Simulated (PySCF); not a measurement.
aluminum atom (Al), doublet; PySCF with PBE/aug-cc-pVDZ, IEF-PCM(toluene).

Input for PySCF:
```python
from pyscf import gto, scf, dft, solvent

mol = gto.Mole()
mol.atom = '''
    Al    0.000000    0.000000    0.000000
'''
mol.basis = 'aug-cc-pvdz'
mol.charge = 0
mol.spin = 1
mol.verbose = 3
mol.build()

mf = dft.UKS(mol)
mf.xc = 'pbe'
mf = mf.PCM()
mf.with_solvent.method = 'IEF-PCM'
mf.with_solvent.eps = 2.3741
mf.with_solvent.vdw_scale = 1.1
mf.kernel()
mf.analyze()
```

Output, abridged:

```
WARN: PCM is an experimental feature. It is still in testing.
Features and APIs may be changed in the future.

converged SCF energy = -242.226349376809  <S^2> = 0.75489577  2S+1 = 2.0048898
**** MO energy ****
                             alpha | beta                alpha | beta
MO #1   energy= -55.4142549197755  | -55.4127792870182  occ= 1 | 1
MO #2   energy= -3.94477818961951  | -3.9428829602792   occ= 1 | 1
MO #3   energy= -2.55023084158086  | -2.54933996985631  occ= 1 | 1
MO #4   energy= -2.55023082713045  | -2.54933995575928  occ= 1 | 1
MO #5   energy= -2.54506647816711  | -2.53986177186451  occ= 1 | 1
MO #6   energy= -0.275892084382678 | -0.253748957133259 occ= 1 | 1
MO #7   energy= -0.103715708414636 | -0.0753042868682834 occ= 1 | 0
MO #8   energy= -0.0852981670759405 | -0.0753030780758108 occ= 0 | 0
MO #9   energy= -0.0852970018743561 | -0.0530778297283551 occ= 0 | 0
MO #10  energy= 0.00480046781213073 | 0.0231953615844939 occ= 0 | 0
MO #11  energy= 0.0180828079702909 | 0.0372027143912027 occ= 0 | 0
MO #12  energy= 0.0262543638875262 | 0.0372029452726364 occ= 0 | 0
MO #13  energy= 0.0262563267511167 | 0.0434745258237315 occ= 0 | 0
MO #14  energy= 0.0672414122082646 | 0.0887645769854628 occ= 0 | 0
MO #15  energy= 0.0672436275685348 | 0.0887646871937849 occ= 0 | 0

To work with the spin densities directly, `use mulliken_meta_spin()` only printing them here.

 ** Mulliken spin pop alpha/beta on meta-lowdin orthogonal AOs **
 ** Mulliken Spin Density (per atom)  **
spin density of  0 Al =      1.00000
 ** Mulliken pop alpha/beta on meta-lowdin orthogonal AOs **
 ** Mulliken atomic charges   ( Nelec_alpha | Nelec_beta ) **
charge of  0Al =     -0.00000  (     7.00000      6.00000 )
Dipole moment(X, Y, Z, Debye): -0.00000,  0.00000,  0.00000
```
